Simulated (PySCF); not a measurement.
Two species compared at the same levels of theory.

First species: C4H7NOSi.
SMILES: `C#CCNC(=O)[SiH3]`

Second species: C₅H₄FN₃.
Bonds: C1–C2 (double), C2–C3, C3–N4 (aromatic), N4–C5 (aromatic), C5–N6 (aromatic), N6–C7 (aromatic), C7–F8, C7–N9 (aromatic), C3–N9 (aromatic). Hydrogens: H10, H11 on C1; H12 on C2; H13 on C5.

Levels: B3LYP/def2-SVPD for dipole moment, HOMO energy, LUMO energy, HOMO–LUMO gap, static isotropic polarisability and electronic spatial extent ⟨r²⟩ about the centre of nuclear charge; TDDFT B3LYP/def2-SVPD for lowest singlet excitation; TDA B3LYP/def2-SVPD for lowest triplet excitation (Tamm–Dancoff); GFN2-xTB for rotational constant A and rotational constant C. Geometries: GFN2-xTB. Each species is one conformer at its optimised geometry, gas phase, non-relativistic unless stated. Electronic properties by PySCF.

Dipoles, sizes and rotational constants follow the conformer. The torsions of the flexible species, by atom-mapped SMILES:
- `[CH:1]#[C:2][CH2:3][NH:4][C:5](=[O:6])[SiH3:7]`: C2–C3–N4–C5 125°, C3–N4–C5–O6 4°
- `[CH2:1]=[CH:2][c:3]1[n:4][cH:5][n:6][c:7]([F:8])[n:9]1`: C1–C2–C3–N4 180°

```
                                                         property    column X    column Y
                                                    dipole moment      3.27 D      2.29 D
                                                      HOMO energy    -6.93 eV    -8.04 eV
                                                      LUMO energy    -0.63 eV    -2.67 eV
                                                    HOMO–LUMO gap     6.30 eV     5.37 eV
                                        lowest singlet excitation     4.80 eV     4.17 eV
                         lowest triplet excitation (Tamm–Dancoff)     4.23 eV     3.39 eV
                                  static isotropic polarisability     87.2 au     79.9 au
electronic spatial extent ⟨r²⟩ about the centre of nuclear charge  1268 bohr²  1099 bohr²
                                            rotational constant A   4.987 GHz   3.155 GHz
                                            rotational constant C   0.900 GHz   0.981 GHz
```

(1) Which column belongs to which species?

(2) How does each property change from the first species to the second?

Answers

(1) Column X is the first species and column Y the second. The first has 14 atoms and 60 electrons, the second 13 and 64.

(2) dipole moment -0.98 D; HOMO energy -1.11 eV; LUMO energy -2.04 eV; HOMO–LUMO gap -0.93 eV; lowest singlet excitation -0.63 eV; lowest triplet excitation (Tamm–Dancoff) -0.84 eV; static isotropic polarisability -7.3 au; electronic spatial extent ⟨r²⟩ about the centre of nuclear charge -169 bohr²; rotational constant A -1.832 GHz; rotational constant C +0.081 GHz.

On the first: In wavenumbers S1 is 38700 cm⁻¹ (1 eV = 8065.54 cm⁻¹). S1 lies 1.50 eV below the HOMO–LUMO gap; its leading configuration is HOMO→LUMO, weight 0.94.

On the second: The principal polarisabilities are 45.0, 80.4 and 114.4 au; their mean is the isotropic value. No computed singlet falls in the visible range (750 to 380 nm, 1.65 to 3.26 eV); S1 lies 0.91 eV above its blue end.

Timing: of two timed runs behind this (TDDFT B3LYP/def2-SVPD; inputs of 13 to 14 atoms), the shorter took 44 s of wall time and the longer 70 s, on one thread of Arm Neoverse N1 or Arm Neoverse V2. The hosts were shared with other jobs.
